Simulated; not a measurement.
Q: Hs96+, 12 electrons, occupied as [Ne] 3s2. Method: scalar-relativistic Kohn-Sham, LDA (Slater exchange, Perdew-Wang correlation), spin-polarised, spherical densities, finite nucleus; Fermi nuclear charge, rms radius 5.97 fm (estimated from 0.836 A^(1/3) + 0.57 fm); computed with a radial shooting solver on a logarithmic mesh with Libxc functionals. Some entries of the table are withheld. Estimate them.

orbital,occ.,eigenvalue (eV),<r^2> (bohr^2),<r> (bohr)
1s,2,-184816.3,0.0001598,0.01051
2s,2,-45112.53,0.002289,(1)
2p,6,-37142.29,0.002266,0.04295
3s,2,(2),0.01333,0.1078
3p,0,-15919.44,0.01482,0.1130
3d,0,-14740.11,0.01191,0.1017
4s,0,-9633.990,0.04666,0.2032

A: 
(1) 2s <r> (bohr): 0.04369
(2) 3s eigenvalue (eV): -18196.54

The run behind this took 0.18 s of wall time on one thread (processor not recorded).
